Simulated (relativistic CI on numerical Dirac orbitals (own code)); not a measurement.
## Radial parameters of Ds LV

Method of calculation: Dirac-Coulomb-Breit CI, orbitals from a KLI potential per configuration, model QED (radiative potential, 1s self-energy scaled to tabulated hydrogen-like ionisation energies), unscaled Slater integrals (own radial code, finite nucleus).

Slater integrals F^k, G^k are unscaled and averaged over j, outside the closed core [Ar] 3d10; ζ comes from projecting the Hamiltonian with its Breit term on Σ l·s of the shell.

- 4s2.4p6.4d10.4f10: F^2(4f,4f) = 440240, F^4(4f,4f) = 288480, F^6(4f,4f) = 211480, ζ(4f) = 83173 cm⁻¹; <r>(4f) = 0.2411, <r^2>(4f) = 0.06613 (bohr units).
- 4s2.4p6.4d9.4f11: ζ(4d) = 391380, F^2(4f,4f) = 439690, F^4(4f,4f) = 288100, F^6(4f,4f) = 211190, F^2(4d,4f) = 387090, F^4(4d,4f) = 250940, G^1(4d,4f) = 389500, G^3(4d,4f) = 270240, G^5(4d,4f) = 199020, ζ(4f) = 82728 cm⁻¹; <r>(4d) = 0.2594, <r^2>(4d) = 0.07715, <r>(4f) = 0.2414, <r^2>(4f) = 0.06627 (bohr units).
- 4s2.4p6.4d8.4f12: F^2(4d,4d) = 383730, F^4(4d,4d) = 260530, ζ(4d) = 391150, F^2(4f,4f) = 439150, F^4(4f,4f) = 287720, F^6(4f,4f) = 210900, F^2(4d,4f) = 386880, F^4(4d,4f) = 250830, G^1(4d,4f) = 389660, G^3(4d,4f) = 270240, G^5(4d,4f) = 198990, ζ(4f) = 82286 cm⁻¹; <r>(4d) = 0.2595, <r^2>(4d) = 0.07723, <r>(4f) = 0.2416, <r^2>(4f) = 0.06641 (bohr units).

Problem. Give the Racah parameters of the d shell in 4s2.4p6.4d8.4f12.

Solution. B = F²/49 − 5F⁴/441 = 4877 cm⁻¹ and C = 35F⁴/441 = 20677 cm⁻¹.

Averages of the first 10 configurations, taken without configuration mixing, which lowers the lowest level and can move excited configurations by several eV; other configurations of the list can lie among them:

| Configuration | Parity | States | Average energy above the lowest level (eV) |
| --- | --- | --- | --- |
| 4s2.4p6.4d10.4f10 | even | 1001 | 78.9 |
| 4s2.4p6.4d9.4f11 | odd | 3640 | 604.9 |
| 4s2.4p6.4d8.4f12 | even | 4095 | 1135.1 |
| 4s2.4p6.4d10.4f9.5s | odd | 4004 | 580.9 |
| 4s2.4p5.4d10.4f11 | even | 2184 | 1279.8 |
| 4s2.4p6.4d10.4f8.5s2 | even | 3003 | 1100.7 |
| 4s2.4p4.4d10.4f12 | even | 1365 | 2482.2 |
| 4s.4p6.4d10.4f11 | odd | 728 | 1993.4 |
| 4s2.4p5.4d9.4f12 | odd | 5460 | 1806.0 |
| 4p6.4d10.4f12 | even | 91 | 3912.9 |

Time and hardware: the calculation behind this took 2.3 s (wall time) on one thread (processor not recorded).
